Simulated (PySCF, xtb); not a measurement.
Ga(F)2(vinyl) (C2H3F2Ga), SMILES [CH](=C)[Ga]([F])[F]. One conformer was computed; it need not be the lowest.

Harmonic wavenumbers (cm⁻¹) from xtb with GFN2-xTB at its own minimum, in rising order: 62, 85, 120, 133, 267, 416, 462, 466, 503, 900, 944, 998, 1156, 1359, 1636, 3027, 3046, 3071.

### Question
What does PBE-D3(BJ)/def2-SVP (PySCF) give at its own minimum? (The exact figures need the calculation; the answer reports its results.)

### Answer
77, 86, 179, 191, 293, 473, 563, 681, 701, 964, 966, 1002, 1208, 1366, 1605, 3050, 3101, 3147. Paired by order, the mean absolute difference is 59 cm⁻¹ and the zero-point energies are 26.7 and 28.1 kcal/mol.
